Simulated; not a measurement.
Coupled-cluster diagnostics for Ge(iPr)H3 (C3H10Ge).

Geometry of the singlet (PBE-D4/def2-SVP):

```xyz
14

C    -0.344   -0.172    0.279
C     0.782   -1.089    0.773
C    -0.924   -0.637   -1.063
Ge    0.276    1.713    0.163
H    -1.158   -0.162    1.038
H     1.175   -0.776    1.762
H     1.637   -1.100    0.063
H     0.428   -2.138    0.871
H    -1.309   -1.678   -0.992
H    -1.763    0.004   -1.404
H    -0.152   -0.629   -1.862
H     0.856    2.187    1.526
H    -0.895    2.654   -0.238
H     1.392    1.825   -0.915
```

Correlated methods freeze 12 core orbitals; core or outer-core shells of Ge are correlated, in sets that lack core-valence functions. Another isomer (singlet) lies 0.72 eV lower at PBE0-D4/def2-TZVP; other spin states weren't run for this one.

Question: Estimate the CCSD(T) correlation energy, the shares of MP2 and (T), T1 and the reference's ⟨S²⟩ for: charge 0, singlet, own geometry in def2-SVP; and the rough time on 4 threads of Arm Neoverse V1 on a shared host.

Answer: 
```
                          state     basis  correlation (eV)  MP2 share (%)  (T) share (%)     T1  ⟨S²⟩ (pure)  wall time
charge 0, singlet, own geometry  def2-SVP           -20.596           90.0            2.8  0.009  0.00 (0.00)       14 s
```
Customary marks for T1 are 0.02 (closed shells), 0.045 (open shells) and about 0.05 (3d metals). T1 stays under 0.02 throughout.
